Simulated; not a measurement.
Results of a calculation; reference values are marked as such.
Minus the highest occupied eigenvalue as an estimate of the ionisation energy, In40+ to In48+. The LB94 potential has the -1/r tail that LDA and GGA lack but no energy functional. Code: a radial shooting solver on a logarithmic mesh with Libxc functionals. Model: scalar-relativistic Kohn-Sham, LB94 model potential, spin-polarised, spherical densities, finite nucleus; open shells are filled with parallel spins first (spin-orbit coupling, left out, can overturn this in heavy ions); Fermi nuclear charge, rms radius 4.6156 fm.

| species | configuration | HOMO | -e(HOMO) (eV) | <r> (bohr) | IE, NIST (eV) | kind |
|---|---|---|---|---|---|---|
| In40+ | [He] 2s2 2p5 | 2p down | 6366.6 | 0.109 | 6331 | semi-emp. |
| In41+ | [He] 2s2 2p4 | 2p down | 6572.0 | 0.108 | 6554 | semi-emp. |
| In42+ | [He] 2s2 2p3 | 2p up | 6831.1 | 0.106 | 6770 | semi-emp. |
| In43+ | [He] 2s2 2p2 | 2p up | 7046.1 | 0.106 | 7196 | semi-emp. |
| In44+ | [He] 2s2 2p1 | 2p up | 7260.4 | 0.105 | 7442 | semi-emp. |
| In45+ | [He] 2s2 | 2s | 7751.4 | 0.121 | 7754 | semi-emp. |
| In46+ | [He] 2s1 | 2s up | 7953.8 | 0.120 | 7953.1 | theory |
| In47+ | [He] | 1s | 32800 | 0.0295 | 32837.6 | theory |
| In48+ | 1s1 | 1s up | 33667 | 0.0293 | 33750.4 | theory |

Reference values: NIST Atomic Spectra Database (exp. = measured, semi-emp. = semi-empirical, theory = theoretical value adopted there). Open shells are spherical and high-spin; term and fine-structure splittings are not resolved. Spin-orbit splitting is averaged out at the scalar-relativistic level.

Run times: 9 timed runs behind this took 0.02 to 0.09 s of wall time each (median 0.07 s), on one thread (processor not recorded).
